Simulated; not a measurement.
A set of 12 reactions (ligand exchange), with CCSD(T)/CBS values in kJ/mol:

```
                                                                    reaction      ΔE
                `C[CH](C)[Mg][Cl]` + `O[SiH3]` → `[SiH3][O][Mg][Cl]` + `CCC`  -195.6
                                    `CN(C)[Si]O` + HCl → `CN(C)[Si]Cl` + H₂O   -17.3
                    `[OH][Ga]([OH])[F]` + CH₃OH → `C[O][Ga]([OH])[OH]` + H–F    22.8
                        `C=C[Si](O)(Cl)Cl` + HCl → `C=C[Si](Cl)(Cl)Cl` + H₂O    10.3
                   `[CH3][GeH]([SH])[Cl]` + H–F → `[F][GeH]([SH])[Cl]` + CH₄   -61.2
            `C=C[SiH2][SiH](F)F` + `[AsH3]` → `C=C[SiH2][AsH2]` + `F[SiH2]F`   -45.8
                `C[SiH2][SiH2][SeH]` + H₂Te → `[SeH][SiH2][TeH]` + `C[SiH3]`   -59.7
                           `[OH][GeH2][SH]` + CH₃SH → `C[S][GeH2][OH]` + H₂S     3.0
                                   `S[SiH2]Cl` + `C=N` → `C=N[SiH2]Cl` + H₂S     9.6
                                    `N[SiH](F)F` + HCl → `F[SiH](F)Cl` + NH₃   -28.4
`C[O][GeH]([CH3])[NH]C(C)(C)C` + H–F → `[CH3][GeH]([F])[NH]C(C)(C)C` + CH₃OH   -36.1
                      `[NH2][AlH][GaH2]` + HBr → `[NH2][AlH][Br]` + `[GaH3]`  -145.5
```

Gas-phase electronic energies from the program, PBE0-D4/def2-TZVP geometries. CCSD(T)/CBS is the MP2 limit (def2-TZVPP, def2-QZVPP) plus CCSD(T) − MP2 in def2-TZVPP, frozen cores. This one scheme is used for every species. DFT in def2-TZVPP. B3LYP here is the variant with VWN-RPA as its local correlation; programs differ in this. def2 core potentials past Kr. For As, Br, Ga, Ge, Mg, Se, Te outer-core shells are correlated without core-valence functions, which leaves a few kJ/mol of doubt a bond. Scalar relativity is left out up to krypton. One conformer a species, not always the lowest.

Question: Give the mean, mean absolute and largest difference (level minus CCSD(T)/CBS, kJ/mol) for: PBE-D4, PBE0-D4, B3LYP-D4, ωB97X-V, B2PLYP, PBE, MP2/def2-TZVPP, SCS-MP2/def2-TZVPP, CCSD(T)/def2-TZVPP, MP2/def2-QZVPP, SCS-MP2/def2-QZVPP, HF/CBS(def2), MP2/CBS(def2), CCSD/CBS(def2). (An estimate is asked.)

Answer: The calculation gave: 
```
             level  mean  mean absolute  largest
            PBE-D4   4.0            8.2     20.1
           PBE0-D4   2.6            5.2     10.8
          B3LYP-D4   0.9            5.1    -14.0
           ωB97X-V   0.9            5.6    -14.3
            B2PLYP  -0.3            5.2    -15.8
               PBE   3.8            9.3     18.9
    MP2/def2-TZVPP  -1.5            3.1     -9.9
SCS-MP2/def2-TZVPP  -1.1            4.3     -7.8
CCSD(T)/def2-TZVPP   2.4            3.3      6.6
    MP2/def2-QZVPP  -3.1            3.9    -11.0
SCS-MP2/def2-QZVPP  -2.7            4.2     -9.2
      HF/CBS(def2)  -4.4           14.7    -28.8
     MP2/CBS(def2)  -3.9            5.1    -12.7
    CCSD/CBS(def2)  -0.3            1.9     -4.9
```

The largest T1 diagnostic in the set is 0.014, for `[OH][Ga]([OH])[F]` (customary mark 0.02).

CCSD(T)/CBS is a level of theory with its own doubt, and the functionals carry their triple-zeta basis error, so these figures describe this set and don't rank the functionals.

Wall times of runs on species here (2 to 26 atoms): PBE0-D4/def2-TZVPP single point (41 runs), 0.15 to 12 s each on 2 to 6 threads, plus one NVIDIA H100 GPU for 4 of the runs; B3LYP-D4/def2-TZVPP single point (41 runs), 0.25 to 10 s each on 2 to 6 threads, plus one NVIDIA H100 GPU for 4 of the runs; wB97X-V/def2-TZVPP single point (41 runs), 0.4 to 16 s each on 2 to 6 threads, plus one NVIDIA H100 GPU for 4 of the runs; CCSD(T)/def2-TZVPP single point (41 runs), 0.25 s to 4.3 min each on 2 to 6 threads, plus one NVIDIA H100 GPU for 7 of the runs; PBE0-D4/def2-TZVP relaxation (41 runs), 0.6 s to 5.6 min each on 2 to 6 threads, plus one NVIDIA H100 GPU for 6 of the runs; PBE0-D4/def2-TZVP vibrational analysis (34 runs), 0.8 s to 3.1 min each on 2 to 4 threads, plus one NVIDIA H100 GPU for 2 of the runs. They ran on various AMD EPYC, Arm Neoverse and Intel Xeon processors (where recorded). Some hosts and some GPUs were shared with other jobs. The program was a development build.
